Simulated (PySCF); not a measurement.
Bonding in `C=Cc1csc(C(=O)Cl)c1`

Compound: C₇H₅ClOS.
Atom-mapped SMILES: `[CH2:1]=[CH:2][c:3]1[cH:4][s:5][c:6]([C:7](=[O:8])[Cl:9])[cH:10]1` (hydrogens: H11, H12 on C1; H13 on C2; H14 on C4; H15 on C10)

Structure used (GFN2-xTB), in Å, numbered top down from 1:
```
atom  x, y, z in Å
C1    -2.4679   -1.1475    0.1438
C2    -2.0175    0.1004    0.1033
C3    -0.6206    0.4877    0.0244
C4    -0.2148    1.8038   -0.0172
S5     1.4743    1.9992   -0.1088
C6     1.6903    0.2708   -0.0940
C7     3.0290   -0.2423   -0.1563
O8     4.0511    0.3649   -0.2183
Cl9    3.0681   -2.0240   -0.1323
C10    0.4868   -0.3861   -0.0210
H11   -1.8126   -2.0008    0.1200
H12   -3.5212   -1.3587    0.2025
H13   -2.7153    0.9271    0.1296
H14   -0.8474    2.6705    0.0028
H15    0.4134   -1.4571   -0.0005
```

Bond orders from the PBE0/pcSseg-1 density (PySCF). One conformer (not necessarily the lowest) at the GFN2-xTB geometry, without solvent, vibrations or thermal averaging.

Question: Where do the orders between heavy atoms depart from those drawn in the SMILES?

Answer: The largest departure is 0.363, at S5–C6 (drawn aromatic, 1.137), counting aromatic bonds as 1.5. The bonds drawn aromatic range from 1.14 to 1.46.

Question: Give the Mayer order of every bond between heavy atoms, beside its length.

Answer: 
```csv
bond,drawn as,length (Å),Mayer order
C1–C2,double,1.327,1.946
C2–C3,single,1.452,1.085
C3–C4,aromatic,1.378,1.462
C4–S5,aromatic,1.703,1.216
S5–C6,aromatic,1.742,1.137
C6–C7,single,1.435,0.990
C7–O8,double,1.190,2.039
C7–Cl9,single,1.782,0.981
C6–C10,aromatic,1.373,1.450
C10–C3,aromatic,1.411,1.269
```

Bonds between the same two heavy elements. C–C: lowest C6–C7 (0.990, 1.435 Å), highest C1–C2 (1.946, 1.327 Å); in 1 of the 15 pairs the longer bond (by over 0.003 Å) has the higher order (by 0.02 or more). C–S: lowest S5–C6 (1.137, 1.742 Å), highest C4–S5 (1.216, 1.703 Å).

Question: And the bonds to hydrogen?

Answer: C–H: 0.94 to 0.96 (5 bonds).

Question: Sum the orders of all bonds at each heavy atom with more than one neighbour and set the sums beside the valence in the SMILES.

Answer: C1 3.829 (drawn 4), C2 3.983 (drawn 4), C3 3.816 (drawn 4), C4 3.639 (drawn 4), S5 2.353 (drawn 2), C6 3.577 (drawn 4), C7 4.010 (drawn 4), C10 3.679 (drawn 4). Orders between atoms that aren't bonded are not in these sums.

For a closed shell the Mayer order of atoms A and B is Σ (PS)μν (PS)νμ over the basis functions μ on A and ν on B, with P the density and S the overlap matrix.

The run behind these numbers computed NMR shieldings as well. Hardware: one thread of an Arm Neoverse V1, shared host with 64 logical CPUs at a one-minute load of 13. Cost: 46 s (grids of density and orbitals included), 0.93 GiB resident at most.
